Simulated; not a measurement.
The first iterations of a band of C5H13Al + H2 (21 atoms, charge 0, multiplicity 1).

Theory: RKS PBE/6-31G* in the program.

* movable images: 6
* climbing image: no
* spring: 5.0 eV/Å²
* optimiser: quadratic models (default)
* start path: through a guess of the saddle point
* force threshold: 0.03 eV/Å
* iteration limit: 60
* end points: relaxed

First end point:

```xyz
21
Properties=species:S:1:pos:R:3
Al -0.063 0.319 0.116
C -0.159 0.609 2.077
H -1.081 0.202 2.529
H 0.703 0.172 2.612
H -0.147 1.693 2.307
C 1.689 0.359 -0.831
H 1.731 -0.506 -1.526
H 1.683 1.241 -1.507
C 2.955 0.390 0.049
H 3.885 0.428 -0.549
H 2.965 1.269 0.719
H 3.025 -0.503 0.697
C -1.747 0.120 -0.932
H -2.382 -0.639 -0.431
H -2.320 1.065 -0.818
C -1.601 -0.219 -2.428
H -2.578 -0.288 -2.944
H -1.005 0.541 -2.964
H -1.089 -1.187 -2.580
H 0.245 -2.597 0.298
H 0.184 -2.388 1.018
```

Last end point:

```xyz
21
Properties=species:S:1:pos:R:3
Al 0.263 -0.958 -0.501
C -0.181 -0.376 2.473
H -1.158 0.125 2.413
H 0.123 -0.484 3.526
H 0.580 0.234 1.958
C 2.147 -0.327 -0.577
H 2.740 -0.871 0.185
H 2.555 -0.691 -1.545
C 2.389 1.191 -0.459
H 3.458 1.457 -0.573
H 1.829 1.756 -1.225
H 2.066 1.583 0.523
C -1.291 0.195 -0.966
H -2.150 -0.064 -0.317
H -1.064 1.259 -0.763
C -1.708 0.029 -2.447
H -2.590 0.646 -2.703
H -0.900 0.329 -3.140
H -1.970 -1.017 -2.687
H 0.009 -2.545 -0.302
H -0.256 -1.389 2.038
```

| iteration | highest image above the first end (eV) | largest band force component (eV/Å) |
| --- | --- | --- |
| 1 | 5.571 | 9.911 |
| 2 | 1.582 | 2.955 |
| 3 | 1.285 | 1.991 |
| 4 | 1.044 | 0.345 |
| 5 | 0.971 | 0.470 |

Problem. Does the band converge within its limit, and where does its top end?

Solution. The forces met the threshold. It ended after 16 iterations with the highest image 0.189 eV above the first end. No image climbed, so the highest image needn't sit at the top of the path. The orbitals stay closed-shell, which can raise the energy where a bond breaks towards radicals; this wasn't checked here.

The run took 3.3 min on 4 threads of Arm Neoverse V2, with other jobs on the host, peak memory 0.2 GiB.
